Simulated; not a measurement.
Calculated with an electronic-structure code (gas phase, PBE0-D4/def2-TZVP geometries, no zero-point term in ΔE). CCSD(T)/CBS adds triple-zeta CCSD(T) − MP2 to the extrapolated MP2 energy (def2 sets, frozen cores). This one scheme is used for every species. Functionals use def2-TZVPP. For Ga outer-core shells are correlated without core-valence functions, which leaves a few kJ/mol of doubt a bond. Scalar relativity is left out up to krypton. One conformer a species, not always the lowest.

`[CH3][Ga]([F])[SH]` + H₂ → `[CH3][GaH][SH]` + H–F  (hydrogenolysis of a Ga–F bond)

```json
{"level": "B2PLYP", "ΔE (eV)": "0.84"}
{"level": "PBE-QIDH", "ΔE (eV)": "0.76"}
```

What does CCSD(T)/CBS give? (Estimate.)

Computed: +0.76 eV. The listed levels differ from it by 0.08, 0.00 eV.

Largest T1 diagnostic among the species: 0.013.

At CCSD(T), def2-SVP lies +0.14 eV from the extrapolated value and def2-TZVPP +0.02 eV. From BLYP to BHLYP (50 % exact exchange), in def2-TZVPP and without D4, ΔE moves by −0.08 eV.

CCSD(T)/CBS has its own doubt, a few kJ/mol and more with outer-core shells, so smaller differences from it don't rank the levels.

Wall times of runs on species here (2 to 8 atoms): PBE0-D4/def2-TZVPP single point (4 runs), 0.05 to 3.9 s each; PBE0-D4/def2-TZVP vibrational analysis (4 runs), 0.15 s to 2 min each. They ran on 2 to 4 threads of Arm Neoverse V1 (where recorded). Some hosts were shared with other jobs. The program was a development build.
